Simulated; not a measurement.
Caution: the restricted solution is unstable towards spin-unrestricted or complex orbitals, so a lower solution exists and this singlet may not be the ground state.  By single points with CAM-B3LYP-D3(BJ)/def2-SVP it is the lowest of the spin states computed. Its broken-symmetry solution at this geometry lies 0.53 eV below the relaxed state of multiplicity 3.

**bisanthene `c1cc2cc3cccc4c5cccc6cc7cccc8c(c1)c2c(c34)c(c78)c65` (charge 0, multiplicity 1)**

Level of theory: CAM-B3LYP-D3(BJ)/def2-SVP // PBE-D3(BJ)/def2-SVP run with an electronic-structure code.

* **HOMO**: -5.57 eV
* **dipole moment**: 0.00 D
* **LUMO**: -2.01 eV
* **HOMO–LUMO gap**: 3.56 eV
* **fall of the energy when the singlet is solved spin-unrestricted**: 0.097 eV
* **<S²> of the broken-symmetry singlet**: 0.730
* **total energy**: -1074.1701 Ha

Bonds (Å): C1–C2 1.384, C1–C22 1.413, C1–H29 1.100, C2–C3 1.428, C2–H30 1.101, C3–C4 1.408, C3–C23 1.449, C4–C5 1.408, C4–H31 1.101, C5–C6 1.428, C5–C25 1.449, C6–C7 1.384, C6–H32 1.101, C7–C8 1.413, C7–H33 1.100, C8–C9 1.402, C8–H34 1.098, C9–C10 1.471, C9–C25 1.441, C10–C11 1.402, C10–C28 1.441, C11–C12 1.413, C11–H35 1.098, C12–C13 1.384, C12–H36 1.100, C13–C14 1.428, C13–H37 1.101, C14–C15 1.408, C14–C28 1.449, C15–C16 1.408, C15–H38 1.101, C16–C17 1.428, C16–C27 1.449, C17–C18 1.384, C17–H39 1.101, C18–C19 1.413, C18–H40 1.100, C19–C20 1.402, C19–H41 1.098, C20–C21 1.471, C20–C27 1.441, C21–C22 1.402, C21–C23 1.441, C22–H42 1.098, C23–C24 1.426, C24–C25 1.426, C24–C26 1.452, C26–C27 1.426, C26–C28 1.426. Angles (°): C2–C1–C22 120.4, C2–C1–H29 120.3, C22–C1–H29 119.3, C1–C2–C3 120.3, C1–C2–H30 120.9, C3–C2–H30 118.7, C2–C3–C4 121.3, C2–C3–C23 119.4, C4–C3–C23 119.3, C3–C4–C5 121.9, C3–C4–H31 119.1, C5–C4–H31 119.1, C4–C5–C6 121.3, C4–C5–C25 119.3, C6–C5–C25 119.4, C5–C6–C7 120.3, C5–C6–H32 118.7, C7–C6–H32 120.9, C6–C7–C8 120.4, C6–C7–H33 120.3, C8–C7–H33 119.3, C7–C8–C9 121.9, C7–C8–H34 118.3, C9–C8–H34 119.8, C8–C9–C10 122.3, C8–C9–C25 118.6, C10–C9–C25 119.1, C9–C10–C11 122.3, C9–C10–C28 119.1, C11–C10–C28 118.6, C10–C11–C12 121.9, C10–C11–H35 119.8, C12–C11–H35 118.3, C11–C12–C13 120.4, C11–C12–H36 119.3, C13–C12–H36 120.3, C12–C13–C14 120.3, C12–C13–H37 120.9, C14–C13–H37 118.7, C13–C14–C15 121.3, C13–C14–C28 119.4, C15–C14–C28 119.3, C14–C15–C16 121.9, C14–C15–H38 119.1, C16–C15–H38 119.1, C15–C16–C17 121.3, C15–C16–C27 119.3, C17–C16–C27 119.4, C16–C17–C18 120.3, C16–C17–H39 118.7, C18–C17–H39 120.9, C17–C18–C19 120.4, C17–C18–H40 120.3, C19–C18–H40 119.3, C18–C19–C20 121.9, C18–C19–H41 118.3, C20–C19–H41 119.8, C19–C20–C21 122.3, C19–C20–C27 118.6, C21–C20–C27 119.1, C20–C21–C22 122.4, C20–C21–C23 119.1, C22–C21–C23 118.6, C1–C22–C21 121.9, C1–C22–H42 118.3, C21–C22–H42 119.8, C3–C23–C21 119.3, C3–C23–C24 119.6, C21–C23–C24 121.1, C23–C24–C25 120.3, C23–C24–C26 119.9, C25–C24–C26 119.9, C5–C25–C9 119.3, C5–C25–C24 119.6, C9–C25–C24 121.1, C24–C26–C27 119.9, C24–C26–C28 119.9, C27–C26–C28 120.3, C16–C27–C20 119.3, C16–C27–C26 119.6, C20–C27–C26 121.1, C10–C28–C14 119.3, C10–C28–C26 121.1, C14–C28–C26 119.6.
